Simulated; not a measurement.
Results of a calculation; reference values are marked as such.
Cn, 112 electrons, occupied as [Rn] 5f14 6d10 7s2 (a chosen configuration; the ground configuration is not known).

Code: a radial shooting solver on a logarithmic mesh with Libxc functionals. Model: scalar-relativistic Kohn-Sham, r2SCAN, spin-unpolarised, spherical densities, finite nucleus; meta-GGA in the generalised Kohn-Sham scheme; Fermi nuclear charge, rms radius 6.07 fm (estimated from 0.836 A^(1/3) + 0.57 fm); hard spherical wall at 5 bohr.

Energy parts (hartree):
part                        energy
total                  -46915.1246
kinetic                 62087.4419
electron-nucleus      -125048.3484
Hartree                 16727.9665
exchange-correlation     -682.1846

Orbitals (lengths in bohr, moments of r in powers of bohr; r(max) is where P^2 peaks):
| orbital | occ. | eigenvalue (hartree) | <r> | r(max) | <r^4> |
|---|---|---|---|---|---|
| 1s | 2 | -7068.221 | 0.009808 | 0.005268 | 6.225e-08 |
| 2s | 2 | -1440.308 | 0.04118 | 0.03428 | 7.571e-06 |
| 2p | 6 | -1082.061 | 0.04155 | 0.03184 | 9.221e-06 |
| 3s | 2 | -386.4617 | 0.1075 | 0.09929 | 0.0002696 |
| 3p | 6 | -290.6964 | 0.1172 | 0.1079 | 0.0004016 |
| 3d | 10 | -232.3731 | 0.1083 | 0.08954 | 0.0003253 |
| 4s | 2 | -110.4656 | 0.2294 | 0.2203 | 0.005029 |
| 4p | 6 | -79.43108 | 0.2574 | 0.2465 | 0.008178 |
| 4d | 10 | -57.14802 | 0.2661 | 0.2494 | 0.009992 |
| 4f | 14 | -36.48823 | 0.2528 | 0.2105 | 0.009118 |
| 5s | 2 | -28.46408 | 0.4546 | 0.4402 | 0.07384 |
| 5p | 6 | -18.22314 | 0.5252 | 0.5037 | 0.1343 |
| 5d | 10 | -10.10345 | 0.5922 | 0.5536 | 0.2306 |
| 5f | 14 | -2.65184 | 0.7094 | 0.6118 | 0.5775 |
| 6s | 2 | -4.99767 | 0.9311 | 0.8740 | 1.315 |
| 6p | 6 | -2.24885 | 1.172 | 1.062 | 3.480 |
| 6d | 10 | -0.26310 | 1.721 | 1.392 | 19.20 |
| 6f | 0 | 0.69315 | 3.026 | 3.147 | 116.9 |
| 7s | 2 | -0.30588 | 2.314 | 2.068 | 48.34 |
| 7p | 0 | 0.14292 | 2.853 | 2.804 | 96.51 |
| 7d | 0 | 0.64175 | 3.098 | 3.476 | 141.6 |

The highest occupied level is 6d at -7.159 eV. The electron density at the nucleus is 4.052e+07 e/bohr^3 (large components only). The pressure on the wall is 9.68 GPa. The density falls to 0.001 e/bohr^3 at r = 4.08 bohr.

Timing: the calculation behind this took 0.22 s of wall time on one thread (processor not recorded).
